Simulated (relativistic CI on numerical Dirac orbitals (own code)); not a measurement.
## Electric-dipole lines of Rf74+

These numbers are calculated, not measured: Dirac-Coulomb-Breit CI, separate exchange-only KLI orbitals for each configuration, model QED (radiative potential, 1s self-energy scaled to tabulated hydrogen-like ionisation energies), unscaled Slater integrals (own radial code, finite nucleus).

CI space (outside the closed core [Ar]): 3d10 4s2, 3d10 4s 4p, 3d10 4p2, 3d10 4s 4d, 3d10 4s 4f, 3d10 4d2, 3d10 4p 4d, 3d10 4f2, 3d10 4p 4f, 3d10 4d 4f, 3d10 4s 5s, 3d10 4s 5p, 3d10 4s 5d, 3d10 4s 5f, 3d10 4s 5g, 3d10 4s 6s, 3d10 4s 6p, 3d9 4s2 4p, 3d10 4s 6d, 3d10 4s 6f, 3d10 4s 7s, 3d9 4s2 4d, 3d9 4s2 4f, 3d9 4s2 5s, 3d9 4s2 5p, 3d9 4s2 5d. Double excitations out of closed p, d and f shells are left out; levels of such configurations are missing from the list, as are those of other unlisted configurations, and high levels can miss mixing partners. These lack a partner that the ground configuration has and come out too high: 3d9 4s2 4p, 3d9 4s2 4d, 3d9 4s2 4f, 3d9 4s2 5s, 3d9 4s2 5p.

```
λ vac (Å)                  Lower                   Upper   A (s⁻¹)  log gf  S velocity/length
   2.3589      3d10 4s2 1S_0 [1]  3d9 4s2 4f 1P°_1 [165]  1.81e+15    0.66               0.94
   2.4964      3d10 4s2 1S_0 [1]  3d9 4s2 4f 1P°_1 [160]  1.43e+15    0.60               0.94
   5.2403   3d10 4s 4p 3P°_2 [5]    3d10 4s 5d 3D_3 [93]  4.25e+13    0.09               0.98
   5.5893    3d10 4s 4d 3D_1 [9]   3d10 4s 5f 3F°_2 [95]  7.17e+13    0.23               0.98
   5.6109   3d10 4s 4d 3D_2 [10]   3d10 4s 5f 3F°_3 [96]  7.55e+13    0.40               0.98
   5.8527   3d10 4s 4d 3D_3 [11]   3d10 4s 5f 3F°_4 [97]  8.66e+13    0.60               0.98
   5.8882   3d10 4s 4d 1D_2 [12]   3d10 4s 5f 1F°_3 [98]  8.13e+13    0.47               0.98
   6.4730  3d10 4s 4f 3F°_2 [17]    3d10 4s 5g 3G_3 [99]  1.43e+14    0.80               0.98
   6.4759  3d10 4s 4f 3F°_3 [18]   3d10 4s 5g 3G_4 [100]  1.47e+14    0.92               0.98
   6.5682  3d10 4s 4f 3F°_4 [19]   3d10 4s 5g 3G_5 [101]  1.54e+14    1.04               0.98
   6.5843  3d10 4s 4f 1F°_3 [20]   3d10 4s 5g 1G_4 [102]  1.46e+14    0.93               0.98
   6.9417   3d10 4s 4p 3P°_2 [5]    3d10 4s 5s 3S_1 [60]  5.00e+13    0.04               0.95
   13.691  3d10 4p 4d 3F°_2 [13]      3d10 4d2 3F_2 [35]  1.38e+13    0.29               1.01
   13.816   3d10 4s 4p 3P°_1 [3]    3d10 4s 4d 3D_2 [10]  1.85e+13    0.42               1.01
   13.829      3d10 4p2 1D_2 [8]   3d10 4p 4d 3F°_3 [30]  9.01e+12    0.26               1.02
   13.843      3d10 4p2 3P_0 [4]   3d10 4p 4d 3D°_1 [14]  1.85e+13    0.20               1.02
   13.950   3d10 4p 4f 3G_4 [26]   3d10 4d 4f 3H°_5 [58]  1.23e+13    0.60               1.06
   14.074   3d10 4p 4f 3G_3 [22]   3d10 4d 4f 3H°_4 [52]  1.32e+13    0.55               1.04
   14.080  3d10 4p 4d 3F°_3 [16]      3d10 4d2 1G_4 [38]  8.85e+12    0.37               1.03
   14.155  3d10 4p 4d 3D°_1 [14]      3d10 4d2 3F_2 [35]  1.36e+13    0.31               1.03
   14.917   3d10 4s 4p 3P°_2 [5]      3d10 4p2 3P_2 [21]  1.09e+13    0.26               1.01
   15.046      3d10 4s2 1S_0 [1]    3d10 4s 4p 1P°_1 [6]  1.53e+13    0.19               0.91
   15.168   3d10 4s 4p 3P°_1 [3]       3d10 4p2 1D_2 [8]  6.60e+12    0.06               1.01
   15.183   3d10 4s 4d 3D_2 [10]   3d10 4p 4d 3F°_3 [30]  1.57e+13    0.58               1.02
   15.215  3d10 4s 4f 3F°_4 [19]    3d10 4p 4f 3G_5 [45]  1.03e+13    0.60               1.01
   15.386   3d10 4s 4d 3D_3 [11]   3d10 4p 4d 3F°_4 [31]  1.11e+13    0.55               1.01
   15.415   3d10 4s 4p 1P°_1 [6]      3d10 4p2 3P_2 [21]  1.09e+13    0.29               1.01
   31.613     3d10 4p2 3P_2 [21]   3d10 4p 4d 3D°_3 [33]  2.52e+12    0.42               1.01
   31.781   3d10 4s 4p 3P°_2 [5]    3d10 4s 4d 3D_3 [11]  1.52e+12    0.21               1.02
   33.468  3d10 4p 4d 3D°_3 [33]      3d10 4d2 3F_4 [49]  2.56e+12    0.59               1.04
```

Terms are leading LS components. Brackets give the number of a level in order of energy, since labels repeat. The list gives strong lines, with weight on those to low levels, among the lowest 180 of 202 levels, so that lines to higher ones, which can be the strongest, are missing. Levels whose partners in the same complex of configurations lie outside the list can be far off, and so can their lines. Rates are taken at the computed energies, electric ones in the length gauge. A velocity-to-length ratio far from 1 marks an uncertain rate.

At this charge energies of transitions that change n are usually good to better than 1 %, and those within a shell (Δn = 0) to a few per cent.

Q: From the table, what is the radiative lifetime of 3d10 4d2 3F_2?

A: The listed rates from this level add up to about 2.74e+13 s⁻¹, 99 % of its decay; with all channels τ = 3.62e-14 s.

LS names give the leading component of a level, which can be under half, so a name can repeat, a term be missing and a line seem to break the LS rules.

Timing: the run behind this took 2.2 s (wall time) on one thread of Arm Neoverse V1. The host was shared, so the time is rough.
